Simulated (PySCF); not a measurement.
This PySCF input asks for the NMR shieldings of SMILES [SiH2](C#C[SiH2]CC)SC, C$_{5}$H$_{12}$SSi$_{2}$; the geometry comes from GFN2-xTB.

```python
import basis_set_exchange as bse
import numpy as np
from pyscf import gto, dft
from pyscf.prop import nmr

atoms = """
C    -1.678501    1.588219    0.704354
C    -2.623818    0.393323    0.638602
Si   -2.227033   -0.796568   -0.796050
C    -0.453706   -1.310227   -0.620810
C     0.708619   -1.628569   -0.490583
Si    2.501598   -1.973722   -0.212412
S     3.217269   -0.427607    1.109753
C     2.714829    1.047139    0.170230
H    -0.657965    1.255784    0.882679
H    -1.959550    2.263630    1.511159
H    -1.696066    2.149060   -0.228179
H    -2.579319   -0.143592    1.588220
H    -3.649481    0.754244    0.536790
H    -2.364130   -0.111931   -2.088870
H    -3.073492   -1.992665   -0.729900
H     3.214093   -1.861072   -1.484696
H     2.734681   -3.204817    0.522458
H     1.658678    0.980107   -0.073777
H     3.308480    1.125301   -0.735848
H     2.899668    1.904643    0.808641
"""
names = dict.fromkeys(["C", "Si", "S", "H"], "pcSseg-1")
basis = {el: gto.basis.parse(bse.get_basis(n, elements=[el], fmt="nwchem")) for el, n in names.items()}
mol = gto.M(atom=atoms, basis=basis, charge=0, verbose=0)
mf = dft.RKS(mol, xc="PBE0")
mf.grids.level = 2
mf.grids.alignment = dft.numint.BLKSIZE   # the property module wants whole blocks of grid points
mf.conv_tol = 1e-9
mf.kernel()

calc = nmr.RKS(mf)   # GIAO
C = mf.mo_coeff
Co = C[:, mf.mo_occ > 0]
resp = mf.gen_response(singlet=True, hermi=2)
def vind(x):   # induced exchange potential for any number of trial vectors
    d = np.einsum("pi,xij,qj->xpq", C, 2 * x.reshape(-1, C.shape[1], Co.shape[1]), Co, optimize=True)
    return np.einsum("xpq,pi,qj->xij", resp(d - d.transpose(0, 2, 1)), C, Co, optimize=True).ravel()
mo1, _ = nmr.rhf.solve_mo1(calc, with_cphf=vind)
sigma = calc.kernel(mo1)
for i, s in enumerate(sigma):   # ppm
    print("%2d %-2s %9.2f" % (i, mol.atom_pure_symbol(i), np.trace(s) / 3))
```

Task: What does it print?

Result: 
```
 0 C     175.30
 1 C     179.49
 2 Si    412.14
 3 C      67.39
 4 C      72.02
 5 Si    402.12
 6 S     692.94
 7 C     172.22
 8 H      30.28
 9 H      30.22
10 H      30.78
11 H      30.75
12 H      30.98
13 H      27.38
14 H      27.24
15 H      26.72
16 H      26.87
17 H      29.26
18 H      29.68
19 H      29.56
```

These numbers come from an equivalent density-fitted implementation of the same equations, which agrees with the script to about 0.01 ppm for H and up to a few tenths of a ppm for heavy atoms, so last digits may differ.

Task: Turn these shieldings into chemical shifts. Chemical shifts δ = σref − σ; 13C (σ = 186.93 ppm) and 29Si (σ = 349.16 ppm) and 1H (σ = 31.72 ppm) against TMS; 33S (σ = 503.73 ppm) vs CS2, all at this level.

Result: Averaging equivalent atoms: C 3: 119.5; C 4: 114.9; C 7: 14.7; C 0: 11.6; C 1: 7.4; Si 5: -53.0; Si 2: -63.0; S 6: -189; H 15/16: 4.92; H 13/14: 4.41; H 17/18/19: 2.22; H 8/9/10: 1.29; H 11/12: 0.85 ppm. 

Size and cost of the density-fitted run: 217 basis functions, 100 s wall time on 1 thread of an Arm Neoverse N1, shared host; peak memory 0.98 GiB.
